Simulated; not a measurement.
Results of a calculation; reference values are marked as such.
All-electron atom: Fm I in [Xe] 4f14 5d10 5f12 6s1 6p6 7s2 7p1 (not the ground configuration). Level of theory: scalar-relativistic Kohn-Sham, BLYP, spin-polarised, spherical densities, finite nucleus; open shells are filled with parallel spins first (spin-orbit coupling, left out, can overturn this in heavy ions); Fermi nuclear charge, rms radius 5.89 fm (estimated from 0.836 A^(1/3) + 0.57 fm) (a radial shooting solver on a logarithmic mesh with Libxc functionals).

X-ray form factor f0, the Fourier transform of the density (f0(0) = 100):

sin(theta)/lambda (1/angstrom)  f0 (electrons)
0.05                                    98.218
0.1                                     94.336
0.15                                    89.876
0.2                                     85.227
0.25                                    80.525
0.3                                     75.924
0.4                                     67.520
0.5                                     60.482
0.6                                     54.676
0.8                                     45.713
1                                       39.130
1.25                                    32.909
1.5                                     27.903
2                                       20.255

Timing: the calculation behind this took 0.38 s of wall time on one thread (processor not recorded).
